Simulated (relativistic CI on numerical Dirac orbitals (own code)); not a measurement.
**Calculated levels, Fr73+**

Computed by Dirac-Coulomb-Breit CI, separate exchange-only KLI orbitals for each configuration, a model potential for QED, unscaled Slater integrals (own radial code, finite nucleus).

CI space (outside the closed core [Ne]): 3s2 3p2, 3s2 3p 3d, 3s 3p3, 3s2 3d2, 3p4, 3s 3p2 3d, 3p2 3d2, 3s 3p 3d2, 3p3 3d, 3s2 3d 4s, 3s2 3d 4p, 3s2 3p 4s, 3s 3p 3d 4s, 3p3 4s, 3s 3p 3d 4p, 3s2 3p 4p. Levels of other configurations are missing.

The lowest level is 3s2 3p2 3P_0, with 68 % of that term; Hund's rules for 3s2 3p2 give 3P with J = 0, in agreement.

```csv
No.,Configuration,Term,J,E (eV),%,jj configuration (%)
1,3s2 3p2,3P,0,0.00,68,3p1/2^2 (100)
2,3s2 3p2,3P,1,775.88,100,3p1/2 3p3/2 (100)
3,3s2 3p2,1D,2,787.01,65,3p1/2 3p3/2 (100)
4,3s 3p3(2P°),3P°,2,997.99,48,3s 3p3/2 (97)
5,3s 3p3(2D°),3D°,1,1029.16,24,3s 3p3/2 (76)
6,3s2 3p 3d,3F°,2,1045.94,74,3p1/2 3d3/2 (99)
7,3s2 3p 3d,3D°,1,1105.94,39,3p1/2 3d3/2 (76)
8,3s2 3p 3d,3P°,2,1242.65,47,3p1/2 3d5/2 (98)
9,3s2 3p 3d,3F°,3,1245.10,48,3p1/2 3d5/2 (99)
10,3s 3p2(1S)<2S> 3d,3D,1,1273.95,47,3s 3p1/2^2 3d3/2 (100)
11,3s 3p2(1S)<2S> 3d,3D,2,1283.48,30,3s 3p1/2^2 3d3/2 (99)
12,3s 3p2(1S)<2S> 3d,3D,3,1465.23,37,3s 3p1/2^2 3d5/2 (99)
13,3s 3p2(3P)<4P> 3d,3F,2,1482.92,26,3s 3p1/2^2 3d5/2 (99)
14,3s2 3p2,3P,2,1572.29,65,3p3/2^2 (99)
15,3s2 3p2,1S,0,1597.38,67,3p3/2^2 (99)
16,3s 3p3(2D°),3D°,2,1759.98,49,3s 3p1/2 3p3/2^2 (95)
17,3s 3p3(2D°),3D°,3,1784.31,95,3s 3p1/2 3p3/2^2 (95)
18,3s 3p3(2P°),3P°,0,1796.17,82,3s 3p1/2 3p3/2^2 (82)
19,3s 3p3(2D°),1D°,2,1813.30,50,3s 3p1/2 3p3/2^2 (65)
20,3s 3p3(2P°),3P°,1,1815.68,28,3s 3p1/2 3p3/2^2 (76)
21,3s 3p3(2P°),3P°,1,1831.85,31,3s 3p1/2 3p3/2^2 (98)
22,3s2 3p 3d,3F°,3,1868.64,47,3p3/2 3d3/2 (95)
23,3s2 3p 3d,3P°,1,1878.91,41,3p3/2 3d3/2 (76)
24,3s2 3p 3d,3P°,0,1879.63,82,3p3/2 3d3/2 (82)
25,3s2 3p 3d,3D°,2,1879.99,34,3p3/2 3d3/2 (62)
26,3s2 3p 3d,3F°,4,2010.27,99,3p3/2 3d5/2 (99)
27,3s 3p2(3P)<4P> 3d,5F,2,2014.14,32,3s 3p1/2 3p3/2 3d3/2 (82)
28,3s 3p2(3P)<4P> 3d,5D,0,2020.45,77,3s 3p1/2 3p3/2 3d3/2 (96)
29,3s2 3p 3d,3P°,2,2023.46,43,3p3/2 3d5/2 (98)
30,3s 3p2(3P)<4P> 3d,5D,1,2023.52,49,3s 3p1/2 3p3/2 3d3/2 (100)
```

Energies count from the lowest computed level; ° marks odd parity. Percentages are summed over parent terms; the parents shown are those of the largest component, closed shells are left out there, and <> holds an intermediate term. Filled j subshells are mostly left out of the jj labels.

The mean weight of the leading LS term, summed over parents, in these 30 levels is 54 %, and that of the leading jj configuration (from the same eigenvectors) 91 %, so jj coupling describes them better and the LS labels are nominal.

At this charge energies of transitions that change n are usually good to better than 1 %, and those within a shell (Δn = 0) to a few per cent.

LS names give the leading component of a level, which can be under half, so a name can repeat, a term be missing and a line seem to break the LS rules.

Time and hardware: the run behind this took 0.75 s on one thread (processor not recorded).
